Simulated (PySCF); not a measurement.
**Fr⁷³⁺: ionisation energy**

Fr⁷³⁺ [Ne] 3s2 3p2 (3P) → Fr⁷⁴⁺ [Ne] 3s2 3p1 (2P), as a difference of total energies. All numbers are calculated (PySCF 2.14, scalar relativity by spin-free X2C-1e, in an uncontracted even-tempered set (19 s from 24 bohr⁻², ratio 2.2; 14 p from 31 bohr⁻², ratio 2.2; 5 d from 120 bohr⁻², ratio 2.4; 4 f from 180 bohr⁻², ratio 2.4; 4 g from 270 bohr⁻², ratio 2.4)). Correlated levels: outer shells: 1s2 frozen; virtual orbitals above 40 to 60 times the deepest correlated orbital energy dropped. The calculations carry no spin-orbit coupling.

```tsv
method	ionisation energy (eV)
UHF	9367.6
LDA	9367.8
PBE	9369.7
PBE0	9369.5
r2SCAN	9370.6
M06-L	9368.6
B2PLYP	9369.7
MP2 (outer shells)	9368.4
SCS-MP2 (outer shells)	9368.2
```

Spin-orbit coupling is strong in these open shells (close to jj coupling). The scalar numbers leave it out and a first-order estimate fails, so it can dominate the gap to the real levels.

Breit and QED terms and the two-electron picture change are absent.

For comparison: 9890 ± 90 eV (theoretical estimate listed by NIST; NIST Atomic Spectra Database, ionization energies).
